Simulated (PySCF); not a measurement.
Species: `[H]/N=C\[SiH2]c1ccncc1`. The columns A, B, C and D hold Mulliken, IAO, Hirshfeld and ESP-fitted charges (e) of one PBE0/pcSseg-1 density (PySCF), in a shuffled order. Coordinates in Å (GFN2-xTB); the density's dipole moment is (0.28, -1.95, -0.44) D.

```tsv
atom	x	y	z	A	B	C	D
N1	3.551	0.566	0.458	-0.316	-0.384	-0.211	-0.695
C2	2.580	0.345	-0.312	-0.252	-0.230	-0.040	+0.289
Si3	1.292	-1.059	-0.239	+0.740	+0.710	+0.341	+0.236
C4	-0.373	-0.278	0.202	-0.330	-0.248	-0.082	+0.418
C5	-0.502	1.061	0.564	-0.172	-0.172	-0.052	-0.704
C6	-1.756	1.562	0.877	+0.178	-0.008	+0.019	+0.611
N7	-2.857	0.831	0.857	-0.406	-0.271	-0.158	-0.741
C8	-2.744	-0.443	0.518	+0.172	-0.009	+0.018	+0.606
C9	-1.540	-1.038	0.184	-0.165	-0.172	-0.052	-0.721
H10	3.659	-0.104	1.220	+0.168	+0.243	+0.108	+0.356
H11	2.485	1.069	-1.122	+0.134	+0.145	+0.044	+0.025
H12	1.679	-2.019	0.802	-0.073	-0.116	-0.072	-0.080
H13	1.215	-1.693	-1.557	-0.074	-0.111	-0.070	-0.086
H14	0.364	1.706	0.602	+0.097	+0.155	+0.048	+0.222
H15	-1.889	2.598	1.158	+0.107	+0.158	+0.053	+0.011
H16	-3.668	-1.008	0.514	+0.106	+0.158	+0.052	+0.009
H17	-1.505	-2.083	-0.086	+0.088	+0.151	+0.052	+0.244
```

Q: Which column most likely holds the ESP-fitted charges?

A: D. Σ q r misses the density's dipole by 0.02 D (D), 0.39 D (B), 0.87 D (C), 0.88 D (A). Charges fitted to the outside potential are the only set here that is tied to the molecule's multipoles.

Q: And the Hirshfeld charges?

A: C. The mean sizes are 0.087 e (C), 0.202 e (B), 0.210 e (A), 0.356 e (D), and Hirshfeld charges are commonly the smallest of these schemes.

As computed, A = Mulliken, B = IAO, C = Hirshfeld, D = ESP-fitted. Hydrogens on carbon: Mulliken +0.09 to +0.13, IAO +0.15 to +0.16, Hirshfeld +0.04 to +0.05, ESP-fitted +0.01 to +0.24 e.

The Mulliken scheme gives each basis function's population to the atom it is centred on and halves the overlap population of two atoms between them. The IAO scheme projects the occupied orbitals on a minimal set of polarised atomic orbitals and counts the electrons in each atom's part of it.

Geometry: GFN2-xTB, one conformer, isolated molecule.

Conformer computed: `[H]/[N:1]=[CH:2]\[SiH2:3][c:4]1[cH:5][cH:6][n:7][cH:8][cH:9]1`: N1–C2–Si3–C4 112°, C2–Si3–C4–C5 -7°.

The PBE0/pcSseg-1 NMR shielding run behind this (17 atoms in its input) took 35 s of wall time on one thread of Arm Neoverse V1, with a peak memory of 0.88 GiB. The host was shared, so the time is rough.
